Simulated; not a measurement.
Harmonic frequencies (cm⁻¹) at PBE0-D4/def2-TZVP from the program: 12, 24, 57, 97, 112, 152, 213, 231, 232, 241, 282, 310, 366, 525, 527, 532, 534, 727, 753, 756, 756, 1162, 1164, 1185, 1196, 1197, 1210.

Question: Which molecule is it?
A. `[CH3][Ge]([Cl])([Cl])[Cl]`
B. `F[C](F)(F)[Ge]([F])([F])[C](F)(F)F`
C. `[CH3][GeH]([SH])[Cl]`
D. `C=[CH][GeH2][Cl]`

Answer: B.

Wall-clock times of runs on species here: PBE0-D4/def2-TZVP vibrational analysis (4 runs), 33 s to 2.7 min each. They ran on 2 to 4 threads of various AMD EPYC, Arm Neoverse and Intel Xeon processors, plus one NVIDIA H100 GPU for 2 of the runs. Shared hosts and GPUs; development build.
